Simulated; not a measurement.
Results of a calculation; reference values are marked as such.
Species: Fm XCIX. Configuration: [He]. Level of theory: scalar-relativistic Kohn-Sham, PBE, spin-polarised, spherical densities, finite nucleus; Fermi nuclear charge, rms radius 5.89 fm (estimated from 0.836 A^(1/3) + 0.57 fm) (a radial shooting solver on a logarithmic mesh with Libxc functionals).

Radial electron density D(r) = 4 pi r^2 rho(r):

| r (bohr) | D(r) (e/bohr) |
|---|---|
| 0.001257 | 37.68 |
| 0.001511 | 46.18 |
| 0.001816 | 55.99 |
| 0.002183 | 67.05 |
| 0.002624 | 79.10 |
| 0.003154 | 91.66 |
| 0.003821 | 104.5 |
| 0.004593 | 115.4 |
| 0.005521 | 123.5 |
| 0.006637 | 127.3 |
| 0.007978 | 125.6 |
| 0.009589 | 117.3 |
| 0.01153 | 102.8 |
| 0.01385 | 83.30 |
| 0.01665 | 61.50 |
| 0.02002 | 40.59 |
| 0.02406 | 23.42 |
| 0.02892 | 11.49 |
| 0.03477 | 4.638 |
| 0.04179 | 1.482 |
| 0.05023 | 0.3574 |
| 0.06038 | 0.06145 |
| 0.07258 | 0.007036 |
| 0.08724 | 0.0004943 |

D(r) has 1 maximum, at r = 0.00691 bohr.

Run time: the run behind this took 0.06 s of wall time on one thread (processor not recorded).
